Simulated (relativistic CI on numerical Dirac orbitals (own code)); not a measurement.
**Level scheme of Fl XI**

Calculated at this level of theory: Dirac-Coulomb-Breit CI, KLI orbitals optimised for each configuration, QED by a radiative potential, unscaled Slater integrals (own radial code, finite nucleus).

Configuration list (outside the closed core [Xe] 4f14 5d10): 5f14.6s2.6p6.6d4, 5f14.6s2.6p6.6d3.7s, 5f14.6s2.6p6.6d3.6f, 5f14.6s2.6p6.6d3.7p, 5f14.6s2.6p6.6d2.7s.7p, 5f14.6s2.6p5.6d5, 5f14.6s2.6p6.6d2.6f.7s, 5f14.6s2.6p6.6d3.6g, 5f14.6s2.6p6.6d3.7d, 5f14.6s2.6p6.6d3.8s, 5f14.6s2.6p6.6d3.5g, 5f14.6s2.6p6.6d3.8p, 5f14.6s2.6p6.6d2.5g.7p, 5f14.6s2.6p5.6d4.7s, 5f14.6s2.6p6.6d3.7f, 5f14.6s.6p6.6d5, 5f13.6s2.6p6.6d5, 5f14.6s2.6p6.6d2.5g.6f, 5f14.6s2.6p6.6d3.9s, 5f14.6s2.6p6.6d2.6g.7p, 5f14.6s2.6p5.6d4.8s, 5f14.6s2.6p6.6d2.7s2, 5f14.6s2.6p6.6d.6f.7s2, 5f14.6s2.6p6.6d.7s2.7p, 5f14.6s2.6p6.6d.6g.7s2, 5f14.6s2.6p6.6d.7s2.7d, 5f14.6s2.6p6.6d2.6f2, 5f14.6s2.6p6.6d.6f2.7s, 5f14.6s2.6p6.6d.6f3, 5f14.6s2.6p6.6d.6f2.7p, 5f14.6s2.6p6.6d.6f2.6g, 5f14.6s2.6p6.6d.6f2.7d, 5f14.6s2.6p6.6d2.7p2, 5f14.6s2.6p6.6d.7s.7p2, 5f14.6s2.6p6.6d.6f.7p2, 5f14.6s2.6p6.6d.7p3, 5f14.6s2.6p6.6d.6g.7p2, 5f14.6s2.6p6.6d.7p2.7d, 5f14.6s2.6p6.6d2.5g.7s, 5f14.6s2.6p6.6d.5g.7s2, 5f14.6s2.6p6.6d.5g.6f.7s, 5f14.6s2.6p6.6d.5g.7s.7p, 5f14.6s2.6p6.6d.5g.6g.7s, 5f14.6s2.6p6.6d.5g.7s.7d. Double excitations out of closed p, d and f shells are left out; levels of such configurations are missing from the list, as are those of other unlisted configurations, and high levels can miss mixing partners. These lack a partner that the ground configuration has and come out too high: 5f14.6s2.6p6.6d3.8s, 5f14.6s2.6p6.6d3.5g, 5f14.6s2.6p6.6d3.8p, 5f14.6s2.6p5.6d4.7s, 5f14.6s2.6p6.6d3.7f.

The lowest level is 5f14.6s2.6p6.6d4 3P_0, with 57 % of that term; Hund's rules for 5f14.6s2.6p6.6d4 give 5D with J = 0, of which the calculation keeps J, while another term leads.

| No. | Configuration | Term | J | E (cm⁻¹) | % | Landé g | jj configuration (%) |
| --- | --- | --- | --- | --- | --- | --- | --- |
| 1 | 5f14.6s2.6p6.6d4 | 3P | 0 | 0 | 57 |  | 6d3/2^4 (96) |
| 2 | 5f14.6s2.6p6.6d4 | 5D | 1 | 35377 | 62 | 1.500 | 6d3/2^3 6d5/2 (97) |
| 3 | 5f14.6s2.6p6.6d4 | 5D | 2 | 49677 | 49 | 1.274 | 6d3/2^3 6d5/2 (84) |
| 4 | 5f14.6s2.6p6.6d4 | 3F | 4 | 50839 | 30 | 1.097 | 6d3/2^3 6d5/2 (96) |
| 5 | 5f14.6s2.6p6.6d4 | 5D | 3 | 54589 | 29 | 1.182 | 6d3/2^3 6d5/2 (87) |
| 6 | 5f14.6s2.6p6.6d4 | 5D | 0 | 81308 | 64 |  | 6d3/2^2 6d5/2^2 (95) |
| 7 | 5f14.6s2.6p6.6d4 | 5D | 2 | 83377 | 39 | 1.181 | 6d3/2^2 6d5/2^2 (87) |
| 8 | 5f14.6s2.6p6.6d4 | 3H | 4 | 85665 | 40 | 1.155 | 6d3/2^2 6d5/2^2 (95) |
| 9 | 5f14.6s2.6p6.6d4 | 5D | 3 | 87039 | 45 | 1.136 | 6d3/2^2 6d5/2^2 (86) |
| 10 | 5f14.6s2.6p6.6d4 | 3H | 5 | 93357 | 68 | 1.086 | 6d3/2^2 6d5/2^2 (99) |
| 11 | 5f14.6s2.6p6.6d4 | 3P | 1 | 93836 | 46 | 1.162 | 6d3/2^2 6d5/2^2 (91) |
| 12 | 5f14.6s2.6p6.6d4 | 3H | 6 | 97865 | 51 | 1.085 | 6d3/2^2 6d5/2^2 (98) |
| 13 | 5f14.6s2.6p6.6d4 | 3F | 3 | 100672 | 44 | 1.105 | 6d3/2^2 6d5/2^2 (93) |
| 14 | 5f14.6s2.6p6.6d4 | 3D | 2 | 100778 | 34 | 1.127 | 6d3/2^2 6d5/2^2 (93) |
| 15 | 5f14.6s2.6p6.6d4 | 3G | 4 | 101847 | 57 | 1.034 | 6d3/2^2 6d5/2^2 (96) |
| 16 | 5f14.6s2.6p6.6d4 | 3F | 2 | 114491 | 47 | 0.990 | 6d3/2^2 6d5/2^2 (89) |
| 17 | 5f14.6s2.6p6.6d4 | 3F | 4 | 119930 | 60 | 1.224 | 6d3/2^2 6d5/2^2 (80) |
| 18 | 5f14.6s2.6p6.6d4 | 3P | 2 | 131089 | 42 | 1.217 | 6d3/2^2 6d5/2^2 (82) |
| 19 | 5f14.6s2.6p6.6d4 | 3F | 3 | 133120 | 44 | 1.165 | 6d3/2 6d5/2^3 (93) |
| 20 | 5f14.6s2.6p6.6d4 | 1G | 4 | 134032 | 29 | 1.129 | 6d3/2 6d5/2^3 (78) |
| 21 | 5f14.6s2.6p6.6d4 | 3D | 1 | 137941 | 59 | 0.896 | 6d3/2 6d5/2^3 (92) |
| 22 | 5f14.6s2.6p6.6d4 | 3G | 5 | 140581 | 67 | 1.147 | 6d3/2 6d5/2^3 (99) |
| 23 | 5f14.6s2.6p6.6d4 | 3P | 0 | 141188 | 59 |  | 6d3/2 6d5/2^3 (49) |
| 24 | 5f14.6s2.6p6.6d4 | 1I | 6 | 143068 | 51 | 1.080 | 6d3/2 6d5/2^3 (98) |
| 25 | 5f14.6s2.6p6.6d4 | 3F | 2 | 147290 | 53 | 1.028 | 6d3/2 6d5/2^3 (83) |
| 26 | 5f14.6s2.6p6.6d4 | 1F | 3 | 150274 | 38 | 1.090 | 6d3/2 6d5/2^3 (95) |
| 27 | 5f14.6s2.6p6.6d4 | 1S | 0 | 163780 | 73 |  | 6d3/2^2 6d5/2^2 (43) |
| 28 | 5f14.6s2.6p6.6d4 | 3P | 1 | 164116 | 89 | 1.434 | 6d3/2 6d5/2^3 (94) |
| 29 | 5f14.6s2.6p6.6d4 | 3F | 3 | 165302 | 68 | 1.069 | 6d3/2 6d5/2^3 (97) |
| 30 | 5f14.6s2.6p6.6d4 | 1G | 4 | 167684 | 69 | 1.047 | 6d3/2 6d5/2^3 (92) |
| 31 | 5f14.6s2.6p6.6d4 | 1D | 2 | 169959 | 60 | 1.124 | 6d3/2 6d5/2^3 (71) |
| 32 | 6d3(4F).7s | 5F | 1 | 171834 | 62 | 0.257 | 6d3/2^3 7s (88) |
| 33 | 6d3(4F).7s | 5F | 2 | 178802 | 39 | 1.092 | 6d3/2^3 7s (86) |
| 34 | 5f14.6s2.6p6.6d4 | 3F | 4 | 188730 | 48 | 1.161 | 6d5/2^4 (93) |
| 35 | 5f14.6s2.6p6.6d4 | 1D | 2 | 199586 | 43 | 1.054 | 6d5/2^4 (77) |
| 36 | 6d3(4F).7s | 5F | 3 | 209006 | 78 | 1.233 | 6d3/2^2 6d5/2 7s (93) |
| 37 | 6d3(4F).7s | 5F | 2 | 212409 | 43 | 1.296 | 6d3/2^2 6d5/2 7s (88) |
| 38 | 6d3(4P).7s | 5P | 1 | 217711 | 55 | 1.890 | 6d3/2^2 6d5/2 7s (95) |
| 39 | 6d3(4F).7s | 5F | 4 | 220376 | 47 | 1.192 | 6d3/2^2 6d5/2 7s (87) |
| 40 | 6d3(2G).7s | 3G | 5 | 224701 | 43 | 1.189 | 6d3/2^2 6d5/2 7s (92) |
| 41 | 6d3(4F).7s | 3F | 2 | 226550 | 57 | 1.024 | 6d3/2^2 6d5/2 7s (94) |
| 42 | 5f14.6s2.6p6.6d4 | 1S | 0 | 228419 | 56 |  | 6d5/2^4 (79) |
| 43 | 6d3(2G).7s | 3G | 3 | 231359 | 56 | 0.911 | 6d3/2^2 6d5/2 7s (94) |
| 44 | 6d3(2H).7s | 3H | 4 | 232861 | 48 | 0.960 | 6d3/2^2 6d5/2 7s (94) |
| 45 | 6d3(2P).7s | 1P | 1 | 233234 | 34 | 1.081 | 6d3/2^2 6d5/2 7s (84) |
| 46 | 6d3(2P).7s | 3P | 0 | 236154 | 96 |  | 6d3/2^2 6d5/2 7s (92) |
| 47 | 6d3(4P).7s | 5P | 3 | 243659 | 61 | 1.494 | 6d3/2^2 6d5/2 7s (74) |
| 48 | 6d3(2F).7s | 3F | 2 | 258187 | 35 | 1.071 | 6d3/2^2 6d5/2 7s (87) |
| 49 | 6d3(4F).7s | 5F | 4 | 259368 | 43 | 1.188 | 6d3/2 6d5/2^2 7s (83) |
| 50 | 6d3(4F).7s | 5F | 5 | 261755 | 50 | 1.216 | 6d3/2 6d5/2^2 7s (88) |
| 51 | 6d3(4F).7s | 3F | 3 | 267791 | 43 | 1.086 | 6d3/2 6d5/2^2 7s (89) |
| 52 | 6d3(2P).7s | 3P | 1 | 269750 | 46 | 1.655 | 6d3/2 6d5/2^2 7s (93) |
| 53 | 6d3(2D).7s | 3D | 2 | 270229 | 36 | 1.300 | 6d3/2 6d5/2^2 7s (93) |
| 54 | 6d3(2H).7s | 3H | 6 | 275163 | 99 | 1.166 | 6d3/2 6d5/2^2 7s (99) |
| 55 | 6d3(4F).7s | 3F | 4 | 275744 | 47 | 1.058 | 6d3/2 6d5/2^2 7s (98) |
| 56 | 6d3(2F).7s | 3F | 3 | 276869 | 43 | 1.231 | 6d3/2 6d5/2^2 7s (83) |
| 57 | 6d3(4P).7s | 3P | 1 | 280639 | 52 | 1.021 | 6d3/2 6d5/2^2 7s (90) |
| 58 | 6d3(2D).7s | 3D | 3 | 283863 | 53 | 1.237 | 6d3/2 6d5/2^2 7s (94) |
| 59 | 6d3(4P).7s | 3P | 0 | 284447 | 95 |  | 6d3/2 6d5/2^2 7s (91) |
| 60 | 6d3(2H).7s | 1H | 5 | 285054 | 63 | 1.026 | 6d3/2 6d5/2^2 7s (95) |
| 61 | 6d3(2F).7s | 3F | 4 | 286843 | 78 | 1.201 | 6d3/2 6d5/2^2 7s (96) |
| 62 | 6d3(4P).7s | 3P | 2 | 286900 | 32 | 1.175 | 6d3/2 6d5/2^2 7s (87) |
| 63 | 6d3(2D).7p | 3F° | 2 | 286929 | 38 | 0.684 | 6d3/2^3 7p1/2 (95) |
| 64 | 6d3(2F).7s | 3F | 2 | 292904 | 31 | 1.030 | 6d3/2 6d5/2^2 7s (91) |
| 65 | 6d3(2F).7s | 1F | 3 | 296479 | 67 | 1.038 | 6d3/2 6d5/2^2 7s (88) |
| 66 | 6d3(4F).7p | 3D° | 1 | 297404 | 42 | 0.681 | 6d3/2^3 7p1/2 (92) |
| 67 | 6d3(2P).7s | 3P | 2 | 306597 | 36 | 1.253 | 6d3/2 6d5/2^2 7s (73) |
| 68 | 6d3(2D).7s | 3D | 1 | 306980 | 71 | 0.679 | 6d3/2 6d5/2^2 7s (93) |
| 69 | 6d3(2G).7s | 3G | 5 | 310892 | 54 | 1.200 | 6d5/2^3 7s (90) |
| 70 | 6d3(4F).7s | 3F | 4 | 323579 | 39 | 1.098 | 6d5/2^3 7s (96) |

Energies count from the lowest computed level; ° marks odd parity. Percentages are summed over parent terms; the parents shown are those of the largest component, closed shells are left out there. Filled j subshells are mostly left out of the jj labels.

The mean weight of the leading LS term, summed over parents, in these 70 levels is 53 %, and that of the leading jj configuration (from the same eigenvectors) 89 %, so jj coupling describes them better and the LS labels are nominal.

At this charge energies of transitions that change n are usually good to better than 1 %, and those within a shell (Δn = 0) to a few per cent. Terms inside the open d or f shell come out 10 to 20 % too wide with unscaled integrals. Levels and lines within the n = 5 or 6 shells can be off by up to 10 % or somewhat more, and those that change n by about 2 %, since core polarisation is missing.

LS names give the leading component of a level, which can be under half, so a name can repeat, a term be missing and a line seem to break the LS rules.

Run time: the calculation behind this took 27 s on one thread of Intel Xeon Platinum 8259CL (Skylake/Cascade Lake). The host was shared, so the time is rough.
